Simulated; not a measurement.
(1) Predict a relaxed structure of Cu(PMe2H)H (C2H8CuP), charge 0, singlet, at PBE-D4/def2-SVP.

## Answers

(1) 
```xyz
12

Cu    2.123   -1.108   -0.446
P     0.020   -0.472   -0.291
C    -0.666   -0.354    1.421
C    -0.385    1.173   -1.032
H    -0.988   -1.286   -0.913
H    -0.602   -1.347    1.908
H    -1.718   -0.006    1.429
H    -0.041    0.351    2.005
H     0.252    1.943   -0.554
H    -0.144    1.154   -2.113
H    -1.452    1.443   -0.897
H     3.601   -1.492   -0.516
```
Point group Cs (tolerance 0.1 Å). The metal has 2 neighbours: P 2.20 Å, H 1.53 Å. This is one stationary point.

Timing: the PBE-D4/def2-SVP relaxation behind this (12 atoms in its input) took 4.2 s on 4 threads of Arm Neoverse V1. The host was shared with other jobs. The program was a development build.
